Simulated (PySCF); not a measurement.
# The first ionisation energy along the 6p block

All values are computed (PySCF 2.14, energy differences of UHF-based or UKS calculations, no spin-orbit coupling). Values in eV. The last column holds reference values (NIST; (s) semi-empirical, (t) theoretical, else measured). Unmarked ones compare directly (S terms, centres of terms, or small fine structure); those marked * lie between the lowest fine-structure levels and include a spin-orbit shift.

```json
{"element": "Pb (def2-SVP with the def2 core potential (60 electrons), ECP)", "configurations": "[Xe] 4f14 5d10 6s2 6p2 → [Xe] 4f14 5d10 6s2 6p1", "UHF": "6.570", "MP2 (valence)": "6.760", "SCS-MP2 (valence)": "6.709", "CCSD (valence)": "6.789", "CCSD(T) (valence)": "6.793", "reference": "7.417 *"}
{"element": "Bi (def2-SVP with the def2 core potential (60 electrons), ECP)", "configurations": "[Xe] 4f14 5d10 6s2 6p3 → [Xe] 4f14 5d10 6s2 6p2", "UHF": "8.231", "MP2 (valence)": "8.481", "SCS-MP2 (valence)": "8.392", "CCSD (valence)": "8.473", "CCSD(T) (valence)": "8.476", "reference": "7.286 *"}
{"element": "Po (def2-SVP with the def2 core potential (60 electrons), ECP)", "configurations": "[Xe] 4f14 5d10 6s2 6p4 → [Xe] 4f14 5d10 6s2 6p3", "UHF": "7.232", "MP2 (valence)": "7.635", "SCS-MP2 (valence)": "7.646", "CCSD (valence)": "7.679", "CCSD(T) (valence)": "7.684", "reference": "8.418 *"}
{"element": "Rn (def2-SVP with the def2 core potential (60 electrons), ECP)", "configurations": "[Rn] → [Xe] 4f14 5d10 6s2 6p5", "UHF": "10.763", "MP2 (valence)": "11.495", "SCS-MP2 (valence)": "11.438", "CCSD (valence)": "11.430", "CCSD(T) (valence)": "11.464", "reference": "10.748 *"}
```

Problem. Fill in the row of At (def2-SVP with the def2 core potential (60 electrons), ECP) ([Xe] 4f14 5d10 6s2 6p5 → [Xe] 4f14 5d10 6s2 6p4).

Solution. UHF 9.025; MP2 (valence) 9.522; SCS-MP2 (valence) 9.504; CCSD (valence) 9.526; CCSD(T) (valence) 9.529; reference 9.318 * (eV).

For Pb, Bi, Po, At a determinant mixes LS terms or the coupling is close to jj, so these rows are model values.

"Valence" correlates the outer s and p shells and, in groups 3 to 12 and the f block, the outer d or f shell, open or full, or the next shell where the ion has no valence electron left; the wider scheme adds the next inner shell.
